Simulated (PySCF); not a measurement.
Cluster models of a semiconductor or oxide, Si5H12, surface changed. Isolated molecules, 0 K electronic values unless said otherwise. One relaxed conformer stands for each flexible species; it need not be the lowest. Strings in code marks are SMILES.

The HOMO–LUMO gap from two functionals at the same geometries (PBE0-D3(BJ)/def2-SVP), both in PySCF: PBE-D3(BJ)/def2-TZVP and ωB97X-D3(BJ)/def2-TZVP. 

```
species                                                                                                                             PBE-D3(BJ)/def2-TZVP (eV)  ωB97X-D3(BJ)/def2-TZVP (eV)
----------------------------------------------------------------------------------------------------------------------------------  -------------------------  ---------------------------
one H of a SiH3 unit replaced by fluoro (`[SiH3][Si]([SiH3])([SiH2]F)[SiH3]` (F–Si–Si–Si torsion 180°))                                                  5.05                        11.20
one H of a SiH3 unit replaced by chloro (`[SiH3][Si]([SiH3])([SiH3])[SiH2]Cl` (Si–Si–Si–Cl torsion 59°))                                                 5.04                        11.18
one H of a SiH3 unit replaced by mercapto (`[SiH3][Si]([SiH3])([SiH3])[SiH2]S` (Si–Si–Si–S torsion -59°, Si–Si–S–H torsion -180°))                       4.74                        11.14
one H of a SiH3 unit replaced by silyl (`[SiH3][SiH2][Si]([SiH3])([SiH3])[SiH3]` (Si–Si–Si–Si torsion 180°))                                             5.32                        11.23
one H of a SiH3 unit replaced by cyano (`N#C[SiH2][Si]([SiH3])([SiH3])[SiH3]`)                                                                           5.35                        11.51
one H of a SiH3 unit replaced by boryl (`[SiH3][Si]([SiH2]B)([SiH3])[SiH3]`)                                                                             3.20                         9.33
```

Over these rows, drawn at random from the members with no instability flagged (it was tested for open shells, ions and some series alone), PBE minus ωB97X-D3(BJ): mean -6.15 eV, from -6.40 eV to -5.91 eV.
